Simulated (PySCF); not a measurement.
Finite-field polarisability of Si⁺ (silicon, charge +1)

[Ne] 3s2 3p1, 2P determinant. Calculation: PySCF 2.14, in aug-cc-pV(T+d)Z (6s5p4d2f, 55 functions); no relativity, point nucleus. Frozen: [Ne]. Energy changes in a uniform field (μhartree):

```
axis  F (au)        HF       MP2      CCSD   CCSD(T)
   x  0.0032   -98.314   -95.520   -94.163   -94.080
   x  0.0064  -393.324  -382.156  -376.726  -376.396
   y  0.0031   -98.636   -96.264   -94.239   -94.192
   y  0.0062  -394.831  -385.345  -377.239  -377.053
```

By symmetry the remaining axis equals x.

Problem. Derive α along x at CCSD(T) from the two fields.

Solution. With ΔE = −αF²/2 − γF⁴/24, α = −(16 ΔE(F) − ΔE(2F))/(6F²) = 18.37 bohr³.

Problem. And the mean polarisability at each level?

Solution. The components xx, yy, zz at CCSD(T) are 18.37, 19.60, 18.37, the third axis being equal by symmetry to one of the two computed. Means: HF 19.64, MP2 19.11, CCSD 18.80, CCSD(T) 18.78 bohr³.

Cost: the PySCF run behind this took 8.9 s on one thread of Arm Neoverse V2. The host was shared, so the time is rough. Work shared with other runs, such as the integrals, isn't counted.
